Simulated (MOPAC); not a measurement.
MOPAC input (AM1):

```
AM1 FORCE THERMO(298,298) PRECISE LET GEO-OK AUX(PRECISION=9) THREADS=1
Be2

Be    0.00000000 1    0.00000000 1   -1.41137803 1
Be   -0.00000000 1    0.00000000 1    1.41137803 1
```

From the output:

```
    Be    2   0.136439   0.136439

          HEAT OF FORMATION =     146.227262 KCALS/MOLE

          ZERO POINT ENERGY       0.324 KCAL/MOL

           NORMAL COORDINATE ANALYSIS (Total motion = 1 Angstrom)

   Root No.       1

                 1 Sig

                 226.7

           1   -0.5000
           2   -0.0000
           3    0.0000
           4    0.5000
           5    0.0000
           6   -0.0000

           MASS-WEIGHTED COORDINATE ANALYSIS (NORMAL COORDINATES)

   Root No.       1

                 1 Sig

                 226.7

           1   -0.7071
           2   -0.0000
           3    0.0000
           4    0.7071
           5    0.0000
           6   -0.0000

          DESCRIPTION OF VIBRATIONS

 VIBRATION   1
 FREQ.      226.70
 TRANSITION DIPOLE   0.0000
 TRAVEL (Ang.)       0.2569
 REDUCED MASS        4.5061
 EFFECTIVE MASS      9.0122
 FORCE CONSTANT      0.1364

      SYMMETRY NUMBER FOR POINT-GROUP D*h =  2

          SYSTEM IS A GROUND STATE

 Be2

          MOLECULE IS LINEAR

          THERE ARE  1 GENUINE VIBRATIONS IN THIS SYSTEM
          THIS THERMODYNAMICS CALCULATION IS LIMITED TO
          MOLECULES WHICH HAVE NO INTERNAL ROTATIONS

                    CALCULATED THERMODYNAMIC PROPERTIES
                                          *
   TEMP. (K)   PARTITION FUNCTION   H.O.F.    ENTHALPY  HEAT CAPACITY ENTROPY
                                   KCAL/MOL   CAL/MOLE    CAL/K/MOL  CAL/K/MOL

 298.00  VIB.     0.1503D+01                   326.0786     1.8002     1.9040
         ROT.     0.2206D+03                   592.1869     1.9872    12.7106
         INT.     0.3315D+03                   918.2655     3.7874    14.6146
         TRA.     0.7398D+26                  1480.4672     4.9680    34.6083
         TOT.                      146.227    2398.7327     8.7554    49.2229

   *: NOTE: HEATS OF FORMATION ARE RELATIVE TO THE
            ELEMENTS IN THEIR STANDARD STATE AT 298K
              (=  Standard Enthalpy of Formation).

            Hvib:  Zero-point energy is not included.
                   frequencies of less than zero cm-1 are not included.
            Hrot = (3/2)RT
            Htra = (3/2)RT + pV = (5/2)RT

            Heat capacity is Cp, not Cv

          For more information, see: HTTP://OpenMOPAC.net/Manual/thermochemistry.html

           FORCE CONSTANT IN CARTESIAN COORDINATES (Millidynes/A)

    ATOM   CHEMICAL       X               Y               Z
   NUMBER   SYMBOL  FORCE CONSTANT  FORCE CONSTANT  FORCE CONSTANT

      1      Be        0.136439        0.000075        0.000075
      2      Be        0.136439        0.000075        0.000075

 **********************
 *                    *
 * JOB ENDED NORMALLY *
 *                    *
 **********************

 == MOPAC DONE ==
```
